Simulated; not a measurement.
Relaxation of Al(Me)2(OH) (intended: SMILES [CH3][Al]([CH3])[OH]; torsions set: C2-Al1-C6-H7 = 120 deg, C6-Al1-C2-H3 = 0 deg; pre-relaxed with PBE/def2-TZVP). Method: frozen-core MP2/def2-TZVP, restricted as run.

Input:
```yaml
crystal:
  periodic: [false, false, false]
  atoms:
    - { symbol: Al, position_ang: [0.333294, -0.012985, 0.196201] }
    - { symbol: C, position_ang: [-1.082374, -1.379103, 0.222564] }
    - { symbol: H, position_ang: [-1.942178, -1.101019, -0.404981] }
    - { symbol: H, position_ang: [-1.458381, -1.548927, 1.244377] }
    - { symbol: H, position_ang: [-0.708905, -2.350714, -0.139377] }
    - { symbol: C, position_ang: [0.297383, 1.655554, -0.828632] }
    - { symbol: H, position_ang: [0.409981, 2.526159, -0.163342] }
    - { symbol: H, position_ang: [-0.633023, 1.785156, -1.400118] }
    - { symbol: H, position_ang: [1.138086, 1.696936, -1.539262] }
    - { symbol: O, position_ang: [1.762105, -0.240488, 1.13455] }
    - { symbol: H, position_ang: [1.884014, -1.03087, 1.67822] }
basis:
  gaussian: { orbitals: def2-TZVP }
correlation:
  method: mp2
scf:
  omitted_lower_state_checks: [cluster_reference, increment]
magnetization:
  spin_polarized: false
relax:
  f_tol: 0.004
  max_steps: 150
  escape_saddle: false
```

Output:

```
[...]
[...]
these checks for a lower state are left out or cut short: cluster_reference, increment
integrals: 0.21 GiB planned
1296 factors; integrals over basis functions are off by at most 3.7e-4 eV
mean field: 0.64 GiB planned
mean field evaluation 1: about -10790.5424 eV, gradient 5.0e1 eV
mean field evaluation 2: about -10790.6873 eV, gradient 5.0e1 eV
mean field evaluation 4: about -10795.6180 eV, gradient 4.3e0 eV
mean field evaluation 8: about -10795.6979 eV, gradient 7.3e-2 eV
mean field -10795.69790054 eV, -396.7345802579 hartree, gradient 3.7e-6 eV, S^2 0.000000; 0 other end points of the search recorded, 0 dependent functions left out
8 core orbitals not correlated
reference -10795.69790054 eV, -396.7345802579 hartree; 12, 12 occupied and 152, 152 virtual orbitals, 1296 factors
densities: 0.62 GiB planned
second order -18.08103688 eV of doubles, -0.00000000 eV of singles
the calculation of the forces begins
mean field evaluation 16: about -10795.6979 eV, gradient 3.7e-6 eV
relax step   1: F+E_penalty+E_count = -10813.77893742 eV  Δ(F+E_penalty+E_count) = +0.000e0 eV  max|allowed force component| = 2.676e-1 eV/Å  Δτ_max = 0.0000 Å  (55 SCF iters, accepted)
these checks for a lower state are left out or cut short: starts, cluster_reference, orbital_swaps, neighbouring_geometries, increment
integrals: 0.21 GiB planned
1296 factors; integrals over basis functions are off by at most 3.7e-4 eV
mean field: 0.64 GiB planned
mean field -10795.72238315 eV, -396.7354799775 hartree, gradient 1.2e-6 eV, S^2 0.000000; 0 other end points of the search recorded, 0 dependent functions left out
8 core orbitals not correlated
reference -10795.72238315 eV, -396.7354799775 hartree; 12, 12 occupied and 152, 152 virtual orbitals, 1296 factors
densities: 0.62 GiB planned
second order -18.06533380 eV of doubles, -0.00000000 eV of singles
the calculation of the forces begins
relax step   2: F+E_penalty+E_count = -10813.78771696 eV  Δ(F+E_penalty+E_count) = -8.780e-3 eV  max|allowed force component| = 1.309e-1 eV/Å  Δτ_max = 0.0107 Å  (55 SCF iters, accepted)
these checks for a lower state are left out or cut short: starts, cluster_reference, orbital_swaps, neighbouring_geometries, increment
integrals: 0.21 GiB planned
1296 factors; integrals over basis functions are off by at most 3.7e-4 eV
mean field: 0.64 GiB planned
mean field evaluation 32: about -10795.7257 eV, gradient 1.6e0 eV
mean field -10795.73095071 eV, -396.7357948295 hartree, gradient 1.2e-6 eV, S^2 0.000000; 0 other end points of the search recorded, 0 dependent functions left out
8 core orbitals not correlated
reference -10795.73095071 eV, -396.7357948295 hartree; 12, 12 occupied and 152, 152 virtual orbitals, 1296 factors
densities: 0.62 GiB planned
second order -18.05786008 eV of doubles, -0.00000000 eV of singles
the calculation of the forces begins
relax step   3: F+E_penalty+E_count = -10813.78881079 eV  Δ(F+E_penalty+E_count) = -1.094e-3 eV  max|allowed force component| = 4.413e-2 eV/Å  Δτ_max = 0.0058 Å  (56 SCF iters, accepted)
these checks for a lower state are left out or cut short: starts, cluster_reference, orbital_swaps, neighbouring_geometries, increment
integrals: 0.21 GiB planned
1296 factors; integrals over basis functions are off by at most 3.7e-4 eV
mean field: 0.64 GiB planned
mean field -10795.73326903 eV, -396.7358800260 hartree, gradient 1.2e-6 eV, S^2 0.000000; 0 other end points of the search recorded, 0 dependent functions left out
8 core orbitals not correlated
reference -10795.73326903 eV, -396.7358800260 hartree; 12, 12 occupied and 152, 152 virtual orbitals, 1296 factors
densities: 0.62 GiB planned
second order -18.05573072 eV of doubles, -0.00000000 eV of singles
the calculation of the forces begins
relax step   4: F+E_penalty+E_count = -10813.78899974 eV  Δ(F+E_penalty+E_count) = -1.890e-4 eV  max|allowed force component| = 2.486e-2 eV/Å  Δτ_max = 0.0105 Å  (56 SCF iters, accepted)
these checks for a lower state are left out or cut short: starts, cluster_reference, orbital_swaps, neighbouring_geometries, increment
integrals: 0.21 GiB planned
1296 factors; integrals over basis functions are off by at most 3.7e-4 eV
mean field: 0.64 GiB planned
mean field evaluation 64: about -10795.7338 eV, gradient 1.7e-5 eV
mean field -10795.73375047 eV, -396.7358977185 hartree, gradient 1.2e-6 eV, S^2 0.000000; 0 other end points of the search recorded, 0 dependent functions left out
8 core orbitals not correlated
reference -10795.73375047 eV, -396.7358977185 hartree; 12, 12 occupied and 152, 152 virtual orbitals, 1296 factors
densities: 0.62 GiB planned
second order -18.05528357 eV of doubles, -0.00000000 eV of singles
the calculation of the forces begins
relax step   5: F+E_penalty+E_count = -10813.78903404 eV  Δ(F+E_penalty+E_count) = -3.430e-5 eV  max|allowed force component| = 9.333e-3 eV/Å  Δτ_max = 0.0080 Å  (55 SCF iters, accepted)
these checks for a lower state are left out or cut short: starts, cluster_reference, orbital_swaps, neighbouring_geometries, increment
integrals: 0.21 GiB planned
1296 factors; integrals over basis functions are off by at most 3.7e-4 eV
mean field: 0.64 GiB planned
mean field -10795.73374994 eV, -396.7358976990 hartree, gradient 1.2e-6 eV, S^2 0.000000; 0 other end points of the search recorded, 0 dependent functions left out
8 core orbitals not correlated
reference -10795.73374994 eV, -396.7358976990 hartree; 12, 12 occupied and 152, 152 virtual orbitals, 1296 factors
densities: 0.62 GiB planned
second order -18.05529971 eV of doubles, -0.00000000 eV of singles
the calculation of the forces begins
relax step   6: F+E_penalty+E_count = -10813.78904964 eV  Δ(F+E_penalty+E_count) = -1.560e-5 eV  max|allowed force component| = 1.429e-3 eV/Å  Δτ_max = 0.0033 Å  (55 SCF iters, accepted)
these checks for a lower state are left out or cut short: cluster_reference, increment
integrals: 0.21 GiB planned
1296 factors; integrals over basis functions are off by at most 3.7e-4 eV
mean field: 0.64 GiB planned
mean field evaluation 96: about -10795.6545 eV, gradient 4.3e0 eV
mean field -10795.73374994 eV, -396.7358976990 hartree, gradient 1.2e-6 eV, S^2 0.000000; 1 other end points of the search recorded, 0 dependent functions left out
8 core orbitals not correlated
reference -10795.73374994 eV, -396.7358976990 hartree; 12, 12 occupied and 152, 152 virtual orbitals, 1296 factors
densities: 0.62 GiB planned
second order -18.05529971 eV of doubles, -0.00000000 eV of singles
the calculation of the forces begins
Total energy: -10813.78904964 eV, -397.3994177248 hartree
Atom 0 at     0.335459    -0.013007     0.199437 Å, force     0.000216    -0.000516     0.000853 eV/Å
Atom 1 at    -1.078368    -1.370925     0.218689 Å, force    -0.000549     0.001180    -0.001314 eV/Å
Atom 2 at    -1.932086    -1.094441    -0.403618 Å, force     0.001429    -0.000742     0.000986 eV/Å
Atom 3 at    -1.452777    -1.543173     1.232016 Å, force    -0.000685     0.000516     0.001012 eV/Å
Atom 4 at    -0.708334    -2.335019    -0.142623 Å, force     0.000077    -0.000643    -0.001253 eV/Å
Atom 5 at     0.293995     1.647819    -0.825532 Å, force    -0.000264    -0.000969    -0.000492 eV/Å
Atom 6 at     0.411682     2.514111    -0.168887 Å, force     0.000375     0.000487     0.000317 eV/Å
Atom 7 at    -0.632350     1.778236    -1.388070 Å, force    -0.000213     0.000224     0.000177 eV/Å
Atom 8 at     1.123686     1.685760    -1.536966 Å, force    -0.000137    -0.000027    -0.000145 eV/Å
Atom 9 at     1.750985    -0.245330     1.135747 Å, force     0.000154     0.000183     0.000096 eV/Å
Atom 10 at     1.888112    -1.024331     1.680006 Å, force    -0.000403     0.000307    -0.000237 eV/Å
Dipole moment:    -0.166765    -0.218208     0.037041 e Å
Checks for a lower state left out: cluster_reference, increment
```

Vibrations at the relaxed geometry, end of the output:

```
Atom 3 at    -1.452777    -1.543173     1.232016 Å, force    -0.000686     0.000515     0.001014 eV/Å
Atom 4 at    -0.708334    -2.335019    -0.142623 Å, force     0.000077    -0.000644    -0.001253 eV/Å
Atom 5 at     0.293995     1.647819    -0.825532 Å, force    -0.000263    -0.000971    -0.000492 eV/Å
Atom 6 at     0.411681     2.514111    -0.168886 Å, force     0.000375     0.000488     0.000318 eV/Å
Atom 7 at    -0.632350     1.778236    -1.388070 Å, force    -0.000214     0.000224     0.000177 eV/Å
Atom 8 at     1.123686     1.685760    -1.536966 Å, force    -0.000136    -0.000027    -0.000145 eV/Å
Atom 9 at     1.750985    -0.245331     1.135747 Å, force     0.000154     0.000184     0.000095 eV/Å
Atom 10 at     1.888112    -1.024331     1.680006 Å, force    -0.000403     0.000306    -0.000236 eV/Å
Dipole moment:    -0.166765    -0.218208     0.037041 e Å
Vibrations: -55.75 -35.83 167.53 204.97 208.64 378.17 550.11 569.94 593.15 649.13 694.72 705.90 735.15 866.83 1236.92 1238.37 1463.20 1467.03 1471.92 1472.35 3052.09 3056.94 3137.90 3143.93 3154.92 3160.55 3911.13 cm⁻¹, zero-point energy 2.311779 eV
Checks for a lower state left out: cluster_reference, increment
```

Outcome: the intended bonds are there; saddle of order 1 or more (56i, 36i cm⁻¹; values under 40i may be noise). Following the imaginary mode down leads 0.007 eV lower, to a very flat minimum (lowest mode 19 cm⁻¹; its symmetry is not resolved) (same bonds; C1). Bonds are judged by distance (1.2 times the sum of covalent radii, 1.32 for bridging hydrogen, 1.5 where pieces are held stiffly; atoms across a flat four-ring of two O, N, S or halogen bridges, and doubly bridged s-block atoms, are not joined).
